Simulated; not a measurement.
Results of a calculation; reference values are marked as such.
Fm V, 96 electrons, occupied as [Rn] 5f10. Level of theory: Dirac Kohn-Sham, BLYP, spin-unpolarised, spherical densities, point nucleus; open shells are shared between the two j in proportion to 2j + 1 (a radial shooting solver on a logarithmic mesh with Libxc functionals).

Unscreened Slater integrals over Kohn-Sham orbitals (hartree). Large and small components are both included.

integral           value
F0(5f7/2,5f7/2)  0.87280
F2(5f7/2,5f7/2)  0.43592
F4(5f7/2,5f7/2)  0.28569
F6(5f7/2,5f7/2)  0.21018
F0(5f7/2,5f5/2)  0.88376
F2(5f7/2,5f5/2)  0.44149
F4(5f7/2,5f5/2)  0.28946
G2(5f7/2,5f5/2)  0.44073
G4(5f7/2,5f5/2)  0.28905
G6(5f7/2,5f5/2)  0.21273
F0(5f7/2,6p3/2)  0.65788
F2(5f7/2,6p3/2)  0.27895
G2(5f7/2,6p3/2)  0.16486
G4(5f7/2,6p3/2)  0.12480
F0(5f7/2,6p1/2)  0.73747
G4(5f7/2,6p1/2)  0.17851
F0(5f5/2,5f5/2)  0.89514
F2(5f5/2,5f5/2)  0.44761
F4(5f5/2,5f5/2)  0.29371
F0(5f5/2,6p3/2)  0.66190
F2(5f5/2,6p3/2)  0.27567
G2(5f5/2,6p3/2)  0.15693
G4(5f5/2,6p3/2)  0.11973
F0(5f5/2,6p1/2)  0.74330
G2(5f5/2,6p1/2)  0.23603
F0(6p3/2,6p3/2)  0.57189
F2(6p3/2,6p3/2)  0.31444
F0(6p3/2,6p1/2)  0.61257
G2(6p3/2,6p1/2)  0.30778
F0(6p1/2,6p1/2)  0.66861

Timing: the calculation behind this took 0.29 s (wall time) on one thread (processor not recorded).
